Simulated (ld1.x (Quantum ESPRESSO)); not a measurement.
## Building the PAW potential for Eu (Z = 63) (PBEsol, scalar-relativistic).

ld1.x (Quantum ESPRESSO) 7.5 was run on this input:

```
&input
   title='Eu', zed=63., rel=1, dft='PBESOL', iswitch=3,
   config='[Xe] 4f7 5d0 6s2 6p0',
   nld=4, rlderiv=3.75, eminld=-5.0, emaxld=5.0, deld=0.02
 /
 &inputp
   pseudotype=3, lpaw=.true., tm=.true., lloc=-2, rcloc=2.50,
   nlcc=.true., new_core_ps=.true.,
   which_augfun='BG', rmatch_augfun=1.05,
   file_pseudopw='Eu.UPF', file_wfcaegen='ae.wfc', file_wfcncgen='nc.wfc', file_beta='beta', file_chi='chi', file_wfcusgen='us.wfc'
 /
8
5S  1  0   2.00   0.00  2.30  2.55  0.0
6S  2  0   2.00   0.00  2.30  2.55  0.0
5P  2  1   6.00   0.00  2.15  2.75  0.0
6P  3  1   0.00   0.00  2.15  2.75  0.0
5D  3  2   0.00   0.00  2.75  3.45  0.0
5D  3  2   0.00   2.30  2.75  3.45  0.0
4F  4  3   7.00   0.00  1.30  1.55  0.0
4F  4  3   0.00   1.45  1.30  1.55  0.0
 &test
   configts(1)='4f7 5s2 5p6 5d0 6s2 6p0'
 /
```

Command:

```bash
ld1.x < Eu.in > Eu.out
```

The program printed (shortened: banner, matrices, multipoles, cross overlaps and the repeated all-electron block are left out):

```
Program LD1 v.7.5
     --------------------------- All-electron run ----------------------------

     Eu
     scalar relativistic calculation

     atomic number is 63.00
     dft =PBESOL   lsd =0 sic =0 latt =0  beta=0.20 tr2=1.0E-14
     Exchange-correlation= PBESOL
                           (   1   4  10   8   0   0   0)
     mesh =1261 r(mesh) = 100.16965 a.u. xmin = -7.00 dx = 0.01250
     1 Ry =  13.60569312 eV, c = 137.03599908

     n l     nl                  e(Ry)          e(Ha)          e(eV)
     1 0     1S 1( 2.00)     -3553.7309     -1776.8654    -48350.9715
     2 0     2S 1( 2.00)      -583.5895      -291.7948     -7940.1398
     2 1     2P 1( 6.00)      -520.0039      -260.0019     -7075.0130
     3 0     3S 1( 2.00)      -128.4046       -64.2023     -1747.0340
     3 1     3P 1( 6.00)      -108.6199       -54.3100     -1477.8492
     4 0     4S 1( 2.00)       -25.4729       -12.7365      -346.5767
     4 1     4P 1( 6.00)       -18.9645        -9.4823      -258.0254
     3 2     3D 1(10.00)       -82.1628       -41.0814     -1117.8816
     5 0     5S 1( 2.00)        -3.2852        -1.6426       -44.6975
     5 1     5P 1( 6.00)        -1.7487        -0.8743       -23.7917
     4 2     4D 1(10.00)        -9.9012        -4.9506      -134.7128
     4 3     4F 1( 7.00)        -0.2026        -0.1013        -2.7562
     5 2     5D 1( 0.00)        -0.1157        -0.0579        -1.5748
     6 0     6S 1( 2.00)        -0.2676        -0.1338        -3.6408
     6 1     6P 1( 0.00)        -0.0867        -0.0433        -1.1793

     final scf error:  7.2E-15 reached in  32 iterations

     Etot =  -21680.610364 Ry,  -10840.305182 Ha, -294979.731335 eV

     Ekin =   23227.303023 Ry,   11613.651512 Ha,  316023.557007 eV
     Encl =  -52855.098254 Ry,  -26427.549127 Ha, -719130.246825 eV
     Eh   =    8423.628362 Ry,    4211.814181 Ha,  114609.302478 eV
     Exc  =    -476.443496 Ry,    -238.221748 Ha,   -6482.343996 eV

     normalization and overlap integrals

     s(1S/1S) =  1.000000  <r> =   0.0223  <r2> =    0.0007  r(max) =   0.0142
     s(2S/2S) =  1.000000  <r> =   0.0951  <r2> =    0.0107  r(max) =   0.0806
     s(2P/2P) =  1.000000  <r> =   0.0839  <r2> =    0.0086  r(max) =   0.0652
     s(3S/3S) =  1.000000  <r> =   0.2497  <r2> =    0.0712  r(max) =   0.2304
     s(3P/3P) =  1.000000  <r> =   0.2481  <r2> =    0.0713  r(max) =   0.2247
     s(4S/4S) =  1.000000  <r> =   0.5662  <r2> =    0.3618  r(max) =   0.5256
     s(4P/4P) =  1.000000  <r> =   0.5996  <r2> =    0.4089  r(max) =   0.5526
     s(3D/3D) =  1.000000  <r> =   0.2260  <r2> =    0.0600  r(max) =   0.1839
     s(5S/5S) =  1.000000  <r> =   1.3804  <r2> =    2.1459  r(max) =   1.2298
     s(5P/5P) =  1.000000  <r> =   1.6302  <r2> =    3.0283  r(max) =   1.4111
     s(4D/4D) =  1.000000  <r> =   0.6543  <r2> =    0.4971  r(max) =   0.5737
     s(4F/4F) =  1.000001  <r> =   0.9775  <r2> =    1.3478  r(max) =   0.5956
     s(5D/5D) =  1.000000  <r> =   3.3501  <r2> =   14.2201  r(max) =   2.1584
     s(6S/6S) =  1.000000  <r> =   4.2464  <r2> =   20.4952  r(max) =   3.6034
     s(6P/6P) =  1.000000  <r> =   5.9634  <r2> =   41.0214  r(max) =   4.8640

     ------------------------ End of All-electron run ------------------------

     --------------------- Generating PAW atomic setup --------------------

      Generating local potential from pseudized AE potential:
      Matching radius rcloc =   2.5000
      Enforcing V''(0)=0 (lloc=-2)

      Local pseudo, rcloc= 2.477 Estimated cut-off energy=     5.28 Ry

      Computing core charge for nlcc:

       r > 0.87 : true rho core
      Core charge pseudized with two Bessel functions
      Integrated core pseudo-charge :  25.61
      Wfc-us  5S rcutus= 2.539  Estimated cut-off energy=     8.84 Ry
      Wfc-us  6S rcutus= 2.539  Estimated cut-off energy=    18.01 Ry
      Wfc-us  5P rcutus= 2.737  Estimated cut-off energy=    11.50 Ry
      Wfc-us  6P rcutus= 2.737  Estimated cut-off energy=    21.43 Ry
      Wfc-us  5D rcutus= 3.428  Estimated cut-off energy=     9.70 Ry
      Wfc-us  5D rcutus= 3.428  Estimated cut-off energy=    10.06 Ry
      Wfc-us  4F rcutus= 1.540  Estimated cut-off energy=    66.99 Ry
      Wfc-us  4F rcutus= 1.540  Estimated cut-off energy=   112.21 Ry

     Required augmentation: BG   radius:    1.050000
     Message from routine us2paw:
     WARNING: using Bloechl style augmentation functions is not a good idea, as analytical overlap are not implemented in pwscf: use BESSEL or GAUSS instead.
     Message from routine us2paw:
     WARNING: using Bloechl style augmentation functions is not a good idea, as analytical overlap are not implemented in pwscf: use BESSEL or GAUSS instead.
     Message from routine us2paw:
     WARNING: using Bloechl style augmentation functions is not a good idea, as analytical overlap are not implemented in pwscf: use BESSEL or GAUSS instead.
     Message from routine us2paw:
     WARNING: using Bloechl style augmentation functions is not a good idea, as analytical overlap are not implemented in pwscf: use BESSEL or GAUSS instead.
     [... 1 repeated lines left out ...]
     WARNING: using Bloechl style augmentation functions is not a good idea, as analytical overlap are not implemented in pwscf: use BESSEL or GAUSS instead.
     [... 1 repeated lines left out ...]
     WARNING: using Bloechl style augmentation functions is not a good idea, as analytical overlap are not implemented in pwscf: use BESSEL or GAUSS instead.
     [... 1 repeated lines left out ...]
     WARNING: using Bloechl style augmentation functions is not a good idea, as analytical overlap are not implemented in pwscf: use BESSEL or GAUSS instead.
     [... 1 repeated lines left out ...]
     WARNING: using Bloechl style augmentation functions is not a good idea, as analytical overlap are not implemented in pwscf: use BESSEL or GAUSS instead.
     [... 1 repeated lines left out ...]
     WARNING: using Bloechl style augmentation functions is not a good idea, as analytical overlap are not implemented in pwscf: use BESSEL or GAUSS instead.
     [... 1 repeated lines left out ...]
     WARNING: using Bloechl style augmentation functions is not a good idea, as analytical overlap are not implemented in pwscf: use BESSEL or GAUSS instead.
     [... 1 repeated lines left out ...]
     WARNING: using Bloechl style augmentation functions is not a good idea, as analytical overlap are not implemented in pwscf: use BESSEL or GAUSS instead.
     [... 1 repeated lines left out ...]
     WARNING: using Bloechl style augmentation functions is not a good idea, as analytical overlap are not implemented in pwscf: use BESSEL or GAUSS instead.
     [... 1 repeated lines left out ...]
     WARNING: using Bloechl style augmentation functions is not a good idea, as analytical overlap are not implemented in pwscf: use BESSEL or GAUSS instead.
     [... 1 repeated lines left out ...]
     WARNING: using Bloechl style augmentation functions is not a good idea, as analytical overlap are not implemented in pwscf: use BESSEL or GAUSS instead.
     [... 1 repeated lines left out ...]
     WARNING: using Bloechl style augmentation functions is not a good idea, as analytical overlap are not implemented in pwscf: use BESSEL or GAUSS instead.
     [... 1 repeated lines left out ...]
     WARNING: using Bloechl style augmentation functions is not a good idea, as analytical overlap are not implemented in pwscf: use BESSEL or GAUSS instead.
     [... 1 repeated lines left out ...]
     WARNING: using Bloechl style augmentation functions is not a good idea, as analytical overlap are not implemented in pwscf: use BESSEL or GAUSS instead.
     [... 1 repeated lines left out ...]
     WARNING: using Bloechl style augmentation functions is not a good idea, as analytical overlap are not implemented in pwscf: use BESSEL or GAUSS instead.
     [... 1 repeated lines left out ...]
     WARNING: using Bloechl style augmentation functions is not a good idea, as analytical overlap are not implemented in pwscf: use BESSEL or GAUSS instead.
     [... 1 repeated lines left out ...]
     WARNING: using Bloechl style augmentation functions is not a good idea, as analytical overlap are not implemented in pwscf: use BESSEL or GAUSS instead.
     [... 1 repeated lines left out ...]
     WARNING: using Bloechl style augmentation functions is not a good idea, as analytical overlap are not implemented in pwscf: use BESSEL or GAUSS instead.
     [... 1 repeated lines left out ...]
     WARNING: using Bloechl style augmentation functions is not a good idea, as analytical overlap are not implemented in pwscf: use BESSEL or GAUSS instead.
     [... 1 repeated lines left out ...]
     WARNING: using Bloechl style augmentation functions is not a good idea, as analytical overlap are not implemented in pwscf: use BESSEL or GAUSS instead.
     [... 1 repeated lines left out ...]
     WARNING: using Bloechl style augmentation functions is not a good idea, as analytical overlap are not implemented in pwscf: use BESSEL or GAUSS instead.
     [... 1 repeated lines left out ...]
     WARNING: using Bloechl style augmentation functions is not a good idea, as analytical overlap are not implemented in pwscf: use BESSEL or GAUSS instead.
     [... 1 repeated lines left out ...]
     WARNING: using Bloechl style augmentation functions is not a good idea, as analytical overlap are not implemented in pwscf: use BESSEL or GAUSS instead.
     [... 1 repeated lines left out ...]
     WARNING: using Bloechl style augmentation functions is not a good idea, as analytical overlap are not implemented in pwscf: use BESSEL or GAUSS instead.
     [... 1 repeated lines left out ...]
     WARNING: using Bloechl style augmentation functions is not a good idea, as analytical overlap are not implemented in pwscf: use BESSEL or GAUSS instead.
     [... 1 repeated lines left out ...]
     WARNING: using Bloechl style augmentation functions is not a good idea, as analytical overlap are not implemented in pwscf: use BESSEL or GAUSS instead.
     Gaussians generated with zeta:    29.988662

     Estimated PAW energy = -634.456206 Ryd

     ------------------- End of pseudopotential generation -------------------

     Computing logarithmic derivative in   3.76457
     Computing logarithmic derivative in   3.76457
     Computing the partial wave expansion
     R is outside the sphere for l=    0 j= 0.00
     R is outside the sphere for l=    0 j= 0.00
     R is outside the sphere for l=    1 j= 0.00
     R is outside the sphere for l=    1 j= 0.00
     R is outside the sphere for l=    2 j= 0.00
     R is outside the sphere for l=    2 j= 0.00
     R is outside the sphere for l=    3 j= 0.00
     R is outside the sphere for l=    3 j= 0.00

     ---------------------- Testing the pseudopotential ----------------------

     Eu
     scalar relativistic calculation

     atomic number is 63.00   valence charge is 17.00
     dft = SLA  PW   PSX  PSC   lsd =0 sic =0 latt =0  beta=0.20 tr2=1.0E-14
     mesh =1261 r(mesh) = 100.16965 xmin = -7.00 dx = 0.01250

     n l     nl             e AE (Ry)        e PS (Ry)    De AE-PS (Ry)
     4 3     4F   1( 7.00)       -0.20258       -0.20272        0.00014
     1 0     5S   1( 2.00)       -3.28520       -3.28529        0.00008
     2 1     5P   1( 6.00)       -1.74866       -1.74875        0.00009
     3 2     5D   1( 0.00)       -0.11575       -0.11580        0.00005
     2 0     6S   1( 2.00)       -0.26760       -0.26761        0.00002
     3 1     6P   1( 0.00)       -0.08668       -0.08669        0.00002

     eps = 9.0E-15  iter = 15

     Etot =  -21680.610364 Ry,  -10840.305182 Ha, -294979.731335 eV
     Etotps =  -634.456208 Ry,    -317.228104 Ha,   -8632.216463 eV

     Ekin =     370.218415 Ry,     185.109207 Ha,    5037.078139 eV
     Encl =    -705.556938 Ry,    -352.778469 Ha,   -9599.591173 eV
     Ehrt =     177.325557 Ry,      88.662779 Ha,    2412.637117 eV
     Ecxc =    -476.443242 Ry,    -238.221621 Ha,   -6482.340545 eV
     (Ecc =     -89.829668 Ry,     -44.914834 Ha,   -1222.194901 eV)

     ---------------------- End of pseudopotential test ----------------------
```

Generation and configuration tests took about 3.6 s on one core of a shared server CPU.

Transferability test of the new file with ld1.x, input:

```
&input
   title='Eu', zed=63., rel=1, dft='PBESOL', iswitch=2,
   config='[Xe] 4f7 5d0 6s2 6p0'
 /
 &test
   file_pseudo='Eu.UPF', nconf=8,
   configts(1)='4f7 5s2 5p6 5d0 6s2 6p0',
   configts(2)='4f7 5s2 5p6 5d0 6s1 6p0',
   configts(3)='4f7 5s2 5p6 5d0 6s0 6p0',
   configts(4)='4f6 5s2 5p6 5d0 6s0 6p0',
   configts(5)='4f7 5s2 5p6 5d0.5 6s1.5 6p0',
   configts(6)='4f7 5s2 5p6 5d0 6s0 6p1',
   configts(7)='4f6 5s2 5p6 5d1 6s1 6p0',
   configts(8)='4f6 5s2 5p6 5d1 6s2 6p0'
 /
```

```bash
ld1.x < Eu.test.in > Eu.test.out
```

Pseudopotential blocks of its output, shortened (energy terms left out):

```
     ---------------------- Testing the pseudopotential ----------------------

     n l     nl             e AE (Ry)        e PS (Ry)    De AE-PS (Ry)
     4 3     4F   1( 7.00)       -0.20258       -0.20272        0.00014
     1 0     5S   1( 2.00)       -3.28520       -3.28529        0.00008
     2 1     5P   1( 6.00)       -1.74866       -1.74875        0.00009
     3 2     5D   1( 0.00)       -0.11575       -0.11580        0.00005
     2 0     6S   1( 2.00)       -0.26760       -0.26761        0.00002
     3 1     6P   1( 0.00)       -0.08668       -0.08669        0.00002

     eps = 9.1E-15  iter = 15

     Etot =  -21680.610364 Ry,  -10840.305182 Ha, -294979.731335 eV
     Etotps =  -634.456208 Ry,    -317.228104 Ha,   -8632.216463 eV

     ---------------------- End of pseudopotential test ----------------------

          ---------------------- Testing the pseudopotential ----------------------

     n l     nl             e AE (Ry)        e PS (Ry)    De AE-PS (Ry)
     4 3     4F   1( 7.00)       -0.65801       -0.63680       -0.02120  !
     1 0     5S   1( 2.00)       -3.74567       -3.73778       -0.00790  !
     2 1     5P   1( 6.00)       -2.20792       -2.19686       -0.01106  !
     3 2     5D   1( 0.00)       -0.52492       -0.51838       -0.00654  !
     2 0     6S   1( 1.00)       -0.62627       -0.63007        0.00380
     3 1     6P   1( 0.00)       -0.38991       -0.39293        0.00302

     eps = 5.7E-15  iter = 32

     Etot =  -21680.166761 Ry,  -10840.083381 Ha, -294973.695806 eV
     Etotps =  -634.011130 Ry,    -317.005565 Ha,   -8626.160875 eV
     dEtot_ae =       0.443603 Ry
     dEtot_ps =       0.445078 Ry,   Delta E=      -0.001474 Ry

     ---------------------- End of pseudopotential test ----------------------
```

The test run then stopped with an error in new_paw_hamiltonian: “negative rho”.
